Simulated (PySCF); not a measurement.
## Distorted geometries of [Pb(CN)3]+

[Pb(CN)3]+ (singlet). PySCF 2.14.0, RKS r2SCAN, Pb def2-SVP with ECP60, C def2-SVP, N def2-SVP; non-relativistic Hamiltonian with scalar-relativistic core potentials where named; density fitting; no spin-orbit coupling. Relaxed geometry:

```xyz
7

Pb    0.5401    0.0000    0.0000
C    -0.5308    0.0000    1.8438
N    -1.1213    0.0000    2.8517
C    -0.5308    0.0000   -1.8438
N    -1.1213    0.0000   -2.8517
C     2.6722    0.0000    0.0000
N     3.8403    0.0000    0.0000
```

Task: Order these distorted geometries by energy above the relaxed one, lowest first.
A.
```xyz
7

Pb    0.6540   -0.1169   -0.1881
C    -0.6444   -0.0369    1.8510
N    -1.0197    0.0066    3.0052
C    -0.6689    0.1706   -1.7783
N    -1.0647   -0.1178   -3.0339
C     2.5545    0.1715   -0.2006
N     3.9374   -0.0770    0.3447
```
B.
```xyz
7

Pb    0.5731    0.0706    0.0302
C    -0.5775   -0.0273    1.8164
N    -1.1089   -0.0001    2.8645
C    -0.5518   -0.0093   -1.8472
N    -1.0923   -0.0051   -2.8726
C     2.6676   -0.0257    0.0301
N     3.8381   -0.0032   -0.0214
```
C.
```xyz
7

Pb    0.4959   -0.0233   -0.0433
C    -0.4890    0.1118    1.7702
N    -1.1432    0.0197    2.8291
C    -0.5714   -0.0414   -1.8146
N    -1.2400    0.0247   -2.8287
C     2.7979   -0.1574    0.0911
N     3.8981    0.0659   -0.0038
```

Result: B (0.07 eV), C (0.86 eV), A (5.82 eV).

Task: Which forces (eV/Å) act in the one that lies 0.86 eV up?

Result: 
```
Pb   2.91 -0.29  0.21
C   -4.42 -0.50  7.17
N    3.81  0.58 -6.10
C   -3.15  0.31 -5.03
N    2.66 -0.29  4.02
C   -7.48 -0.77  0.10
N    5.66  0.97 -0.36
```
Forces carry noise of the integration grid, about 0.01 to 0.03 eV/Å.

No frequency check is given that shows the relaxed geometry to be a minimum.

Time and hardware: 4 timed runs behind this (inputs of 7 atoms) needed 5.1 to 85 s of wall time each, on 2 threads of Arm Neoverse V2. The hosts were shared with other jobs.
